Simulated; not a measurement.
The gradient vanishes at this geometry of TeO(OH)2.

```xyz
6

Te    -0.2364     0.0000     0.0105
O     -0.2821     0.0000     2.0665
H     -1.2062     0.0000     2.3853
O     -0.3612     0.0000    -2.0328
H      0.5217     0.0000    -2.4549
O      1.5642     0.0000     0.0253
```
Charge 0, spin multiplicity 1.

Task: A frequency calculation with PBE-D3(BJ)/def2-TZVP with def2 ECPs, restricted as run follows. What does it show?

Result: First-order saddle, 170i cm⁻¹. Modes (cm⁻¹): 170i, 167, 296, 442, 491, 500, 533, 714, 730, 846, 3644, 3655. The lowest imaginary mode moves mainly H5, O2, O4. Stepping along it and relaxing lowers the energy by 26.9 kcal/mol: the bonds are kept, in a shape that is pyramidal, angles summing to 299° (that point against this one: O–Te 1.80/1.97/1.98 against 1.80/2.05/2.06 Å; sorted bond angles differing by up to 72°), and the point group is then C1 (minimum). The finite-difference Hessian keeps the D3 coordination weights fixed. Another start of this set ends 2.56 kcal/mol lower than the final point (pyramidal, angles summing to 301°; that end against this one: another conformation, H–O–Te–O torsions 13/90° against 20/62/80/167°; Cs).
